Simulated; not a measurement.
Reactions of ClFH5NO2Si2, SMILES `O[Si](O)(F)N[SiH2]Cl`.

Isolated molecules relaxed with PBE0-D4/def2-TZVP; ΔE leaves out vibrations. CCSD(T)/CBS is the MP2 limit (def2-TZVPP, def2-QZVPP) plus CCSD(T) − MP2 in def2-TZVPP, frozen cores. This one scheme is used for every species. Functionals use def2-TZVPP. For Ge, Se outer-core shells are correlated without core-valence functions, which leaves a few kJ/mol of doubt a bond. Scalar relativity is left out up to krypton. Each species was taken in one conformer, which may not be the lowest.

```
                                                                                                 reaction  HF/CBS(def2) (kJ/mol)  CCSD/CBS(def2) (kJ/mol)  ωB97M-V (kJ/mol)  CCSD(T)/CBS(def2) (kJ/mol)
                    `O[Si](O)(F)N[SiH2]Cl` + `F[SiH2][SiH2]F` → `O[Si](O)(F)[SiH2]F` + `F[SiH2]N[SiH2]Cl`                      9                        6                 5                           5
                            `O[Si](O)(F)N[SiH2]Cl` + `F[SiH](F)S` → `F[SiH](F)S[SiH2]Cl` + `N[Si](O)(O)F`                     17                        7                 6                           5
                                `O[Si](O)(F)N[SiH2]Cl` + `BO[SiH3]` → `O[Si](O)(F)O[SiH3]` + `BN[SiH2]Cl`                    -57                      -52               -47                         -50
                                      `O[Si](O)(F)N[SiH2]Cl` + `BNCC` → `BN(CC)[SiH2]Cl` + `N[Si](O)(O)F`                     29                       22                23                          20
                                `O[Si](O)(F)N[SiH2]Cl` + `O[SiH2]O` → `O[SiH](O)F` + `O[SiH](O)N[SiH2]Cl`                      3                       -2                -3                          -3
                                                        `O[Si](O)(F)N[SiH2]Cl` → `O[Si@H](F)N[Si@H](O)Cl`                      9                        3                 1                           1
                                                 `O[Si](O)(F)N[SiH2]Cl` + H₂ → `O[SiH](O)N[SiH2]Cl` + H–F                    152                      141               145                         141
`O[Si](O)(F)N[SiH2]Cl` + `F[SiH](Cl)[NH][GeH2][Cl]` → `O[Si](O)(F)N[SiH2]F` + `[Cl][GeH2][NH][SiH](Cl)Cl`                      8                        6                 7                           5
                        `O[Si](O)(F)N[SiH2]Cl` + `B[Se][SiH2]F` → `B[Se][SiH2]Cl` + `O[Si](O)(F)N[SiH2]F`                     -6                       -7                -6                          -7
                                             `O[Si](O)(F)N[SiH2]Cl` + HCl → `O[Si](O)(Cl)N[SiH2]Cl` + H–F                     74                       54                52                          50
```

Largest T1 diagnostic: 0.013, for `BO[SiH3]`.

Wall times of runs on species here (2 to 15 atoms): CCSD(T)/def2-QZVPP single point (5 runs), 0.15 to 9 s each on 2 threads, plus one NVIDIA H100 GPU for 2 of the runs; PBE0-D4/def2-TZVPP single point (25 runs), 0.05 to 12 s each on 2 to 4 threads, plus one NVIDIA H100 GPU for 8 of the runs; wB97M-V/def2-TZVPP single point (25 runs), 0.15 to 18 s each on 2 to 4 threads, plus one NVIDIA H100 GPU for 8 of the runs; MP2/def2-QZVPP single point (20 runs), 3.7 to 43 s each on 2 to 4 threads, plus one NVIDIA H100 GPU for 8 of the runs; PBE0-D4/def2-TZVP relaxation (25 runs), 0.15 s to 3.8 min each on 2 to 4 threads, plus one NVIDIA H100 GPU for 8 of the runs; PBE0-D4/def2-TZVP vibrational analysis (14 runs), 0.15 s to 4.1 min each on 2 to 4 threads. They ran on various AMD EPYC, Arm Neoverse and Intel Xeon processors (where recorded). Some hosts and some GPUs were shared with other jobs. The program was a development build.
